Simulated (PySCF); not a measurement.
## Po⁻ (polonium, charge -1) across methods

[Xe] 4f14 5d10 6s2 6p5, 2P determinant. Calculation: PySCF 2.14, in aug-cc-pVTZ-PP with ECP60MDF; a scalar-relativistic core potential.

| method | E (hartree) | mean ε 6s β (eV) | mean ε 6p α (eV) | mean ε 6p β (eV) | Σ⟨r²⟩ (bohr²) | ⟨S²⟩ |
| --- | --- | --- | --- | --- | --- | --- |
| PBEsol | -237.6509 | -9.913 | 0.231 | 0.757 | 92.12 | 0.753 |
| r2SCAN | -237.9691 | -10.099 | -0.010 | 0.613 | 91.19 | 0.757 |
| PBE | -237.8826 | -9.850 | 0.234 | 0.753 | 92.60 | 0.753 |
| UHF | -236.75980 | -14.489 | -2.779 | -1.838 | 91.11 | 0.762 |
| LDA | -237.5670 | -10.191 | 0.117 | 0.605 | 92.43 | 0.752 |
| BHandHLYP | -237.7550 | -12.525 | -1.365 | -0.760 | 91.03 | 0.754 |
| BP86 | -238.0249 | -10.019 | 0.113 | 0.607 | 92.50 | 0.753 |
| PW91 | -237.9753 | -9.893 | 0.213 | 0.728 | 92.31 | 0.753 |
| PBE0 | -237.8656 | -11.215 | -0.640 | -0.041 | 91.04 | 0.754 |

Energies and moments cover only the electrons outside the core potential. Spin-orbit coupling, absent here, splits the open shell strongly.

The highest occupied level is positive at PBEsol, r2SCAN, PBE, LDA, BP86, PW91: only the finite basis holds that electron, which in a density functional comes from self-interaction.
